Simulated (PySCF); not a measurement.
Intended: H₃BeBrSi, singlet, geometry from GFN2-xTB (such geometries of metal compounds can be far from the true shape), PySCF with CASSCF(4,6)/6-31G*.

Input for PySCF:
```python
from pyscf import gto, scf, mcscf
import numpy

mol = gto.M(
    atom='''
Be   -0.381002   -0.148808    0.333470
Br    0.998633    0.379389   -0.951416
Si   -1.888920   -0.717178    1.802844
H    -2.708973   -1.891466    1.483122
H    -2.903067    0.299531    2.107160
H    -1.371222   -1.050955    3.135564
''',
    basis='6-31g*',
    charge=0,
    spin=0,
    verbose=4,
)

mf = scf.RHF(mol)
mf.kernel()
mc = mcscf.CASSCF(mf, 71, 4)
mc.fix_spin_(ss=0.0)
mc.kernel()
occ = numpy.linalg.eigvalsh(mc.fcisolver.make_rdm1(mc.ci, mc.ncas, mc.nelecas))[::-1]
ss = mc.fcisolver.spin_square(mc.ci, mc.ncas, mc.nelecas)[0]
print('natural occupations', occ.round(4), ' <S^2>', round(ss, 4))
```

The log (banner, timings and long lists left out):

```

******** <class 'pyscf.scf.hf.RHF'> ********
method = RHF
initial guess = minao
damping factor = 0
level_shift factor = 0
DIIS = <class 'pyscf.scf.diis.CDIIS'>
diis_start_cycle = 1
diis_space = 8
diis_damp = 0
SCF conv_tol = 1e-09
SCF conv_tol_grad = None
SCF max_cycles = 50
direct_scf = True
direct_scf_tol = 1e-13
Set gradient conv threshold to 3.16228e-05
Initial guess from minao.
init E= -2876.41958386039
  HOMO = -0.32296367246031  LUMO = 0.0452137339433905  gap/eV = 10.01862
cycle= 1 E= -2877.41468254798  delta_E= -0.995  |g|= 0.276  |ddm|= 2.09
  HOMO = -0.413132336482499  LUMO = 0.0335234704170027  gap/eV = 12.15412
cycle= 2 E= -2877.45638442245  delta_E= -0.0417  |g|= 0.106  |ddm|= 0.76
  HOMO = -0.408676861869598  LUMO = 0.0637620815500465  gap/eV = 12.85572
cycle= 3 E= -2877.46074167276  delta_E= -0.00436  |g|= 0.038  |ddm|= 0.191
  HOMO = -0.410691159488382  LUMO = 0.0642435431972792  gap/eV = 12.92363
cycle= 4 E= -2877.4613764547  delta_E= -0.000635  |g|= 0.00876  |ddm|= 0.0977
  HOMO = -0.413538653294628  LUMO = 0.0628122581455137  gap/eV = 12.96217
cycle= 5 E= -2877.46141481589  delta_E= -3.84e-05  |g|= 0.00134  |ddm|= 0.0274
  HOMO = -0.413831547384507  LUMO = 0.0626621519922358  gap/eV = 12.96605
cycle= 6 E= -2877.46141629523  delta_E= -1.48e-06  |g|= 0.000335  |ddm|= 0.00529
  HOMO = -0.413820293082352  LUMO = 0.06265195730539  gap/eV = 12.96547
cycle= 7 E= -2877.46141637488  delta_E= -7.96e-08  |g|= 7.23e-05  |ddm|= 0.00122
  HOMO = -0.413820093169094  LUMO = 0.0626665692776545  gap/eV = 12.96586
cycle= 8 E= -2877.46141637926  delta_E= -4.38e-09  |g|= 1.03e-05  |ddm|= 0.000365
  HOMO = -0.413819658594882  LUMO = 0.0626666745873738  gap/eV = 12.96585
cycle= 9 E= -2877.46141637936  delta_E= -1.07e-10  |g|= 2.04e-06  |ddm|= 6.3e-05
  HOMO = -0.413819528051447  LUMO = 0.0626668402303938  gap/eV = 12.96585
Extra cycle  E= -2877.46141637936  delta_E= 1.36e-12  |g|= 8.81e-07  |ddm|= 6.63e-06
converged SCF energy = -2877.46141637936
Traceback (most recent call last):
  File "input.py", line 23, in <module>
  File "site-packages/pyscf/mcscf/mc1step.py", line 870, in kernel
  File "site-packages/pyscf/mcscf/casci.py", line 878, in check_sanity
AssertionError
```

**Question.** Find the mistake and give the fix.

**Answer.** The active space reaches past the basis. The run stops with an error: `AssertionError`. Mend: 6 orbitals.
```diff
 mf.kernel()
-mc = mcscf.CASSCF(mf, 71, 4)
+mc = mcscf.CASSCF(mf, 6, 4)
 mc.fix_spin_(ss=0.0)
```
The mended run converges to -2877.49674 Eh.
